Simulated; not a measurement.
Correlation energies from several functionals, in hartree. Species: Hs2+ [Rn] 5f14 6d5 7s1; Ra23+ [Kr] 4d10 4f14 5s2 5p3; La11+ [Kr] 4d10. Calculated with a radial shooting solver on a logarithmic mesh with Libxc functionals: non-relativistic Kohn-Sham, exchange-only PBE, spin-polarised, spherical densities, point nucleus. Every spin shell is full or empty, so the densities are truly spherical. Functionals are evaluated on that one density, not self-consistently.

| functional | Hs2+ | Ra23+ | La11+ |
|---|---|---|---|
| PW92 | -11.557 | -7.6073 | -4.8806 |
| VWN5 | -11.602 | -7.6364 | -4.9017 |
| Wigner | -5.6337 | -3.5337 | -2.5168 |
| Chachiyo | -11.440 | -7.5401 | -4.8267 |
| PBEsol | -7.7690 | -4.7771 | -3.0203 |
| PW91 | -7.4735 | -4.6235 | -2.9090 |
| OP (B88) | -5.8054 | -3.6726 | -2.4543 |
| revTPSS | -7.0241 | -4.2753 | -2.7013 |

Time and hardware: 3 timed runs behind this took 0.27 to 0.51 s of wall time each, on one thread (processor not recorded).
